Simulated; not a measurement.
A nudged elastic band was laid between two geometries of C3H7NOSi (13 atoms, charge 0, multiplicity 1).

The calculation used RKS revPBE-D4/def2-SVP.

```json
{"movable images": "7", "climbing image": "yes", "spring": "5.0 eV/Å²", "optimiser": "quadratic models (default)", "start path": "IDPP", "force threshold": "0.03 eV/Å", "iteration limit": "60", "end points": "relaxed"}
```

Initial state:

```xyz
13
Properties=species:S:1:pos:R:3
C 0.095 -2.012 -0.155
C 0.408 -0.715 -0.330
O 1.704 -0.207 -0.477
Si 1.210 1.415 -0.066
C -0.490 0.544 -0.291
N -1.596 0.658 0.634
H 0.871 -2.790 -0.122
H -0.961 -2.302 -0.052
H 1.594 1.796 1.337
H 1.718 2.441 -1.038
H -0.846 0.767 -1.323
H -2.374 0.054 0.337
H -1.312 0.316 1.561
```

Final state:

```xyz
13
Properties=species:S:1:pos:R:3
C 0.242 -2.076 -0.137
C 0.462 -0.764 -0.329
O 1.715 -0.157 -0.472
Si 1.104 1.428 -0.088
C -0.539 0.404 -0.323
N -1.671 0.239 0.561
H 1.075 -2.791 -0.091
H -0.793 -2.428 -0.035
H 1.429 1.846 1.322
H 1.595 2.473 -1.054
H -0.907 0.572 -1.360
H -2.326 1.024 0.479
H -1.365 0.195 1.541
```

Question: What changes between the two ends?

Answer: No bond is made or broken. The height of N6 over the plane of its neighbours goes from 0.39 to -0.37 Å.

Question: What energy profile does the band end with?

Answer: It converged. The highest image is number 4 of 0 to 8, 0.160 eV above the first end and 0.137 eV above the last; the last end lies 0.023 eV above the first. A vibrational analysis at the climbing image gives one clearly imaginary mode, 575i cm⁻¹: a first-order saddle point.

| image | path coordinate (Å) | energy (eV) | height of N6 over the plane of its neighbours (Å) |
| --- | --- | --- | --- |
| 0 | 0.00 | 0.000 | 0.39 |
| 1 | 0.21 | 0.006 | 0.38 |
| 2 | 0.41 | 0.029 | 0.35 |
| 3 | 0.62 | 0.098 | 0.22 |
| 4 | 0.82 | 0.160 | 0.01 |
| 5 | 1.01 | 0.110 | -0.19 |
| 6 | 1.20 | 0.050 | -0.32 |
| 7 | 1.40 | 0.029 | -0.36 |
| 8 | 1.59 | 0.023 | -0.37 |

Question: What is the geometry of the highest image?

Answer: 
```xyz
13
Properties=species:S:1:pos:R:3
C 0.234 -2.040 -0.128
C 0.467 -0.731 -0.337
O 1.714 -0.141 -0.545
Si 1.164 1.450 -0.092
C -0.517 0.461 -0.275
N -1.611 0.396 0.619
H 1.051 -2.775 -0.120
H -0.802 -2.370 0.030
H 1.578 1.817 1.309
H 1.653 2.504 -1.051
H -0.888 0.666 -1.303
H -2.562 0.544 0.305
H -1.460 0.182 1.600
```

Question: What are the harmonic wavenumbers there?

Answer: 575i, 107, 191, 238, 303, 393, 434, 515, 595, 627, 675, 703, 748, 768, 784, 805, 907, 939, 1004, 1058, 1172, 1216, 1325, 1349, 1552, 1680, 2139, 2158, 2985, 3099, 3206, 3564, 3694 cm⁻¹.

The band took 7 iterations and about 4 core-minutes.

The run took 2.1 min on 2 threads of Arm Neoverse V2, with other jobs on the host, peak memory 0.17 GiB.
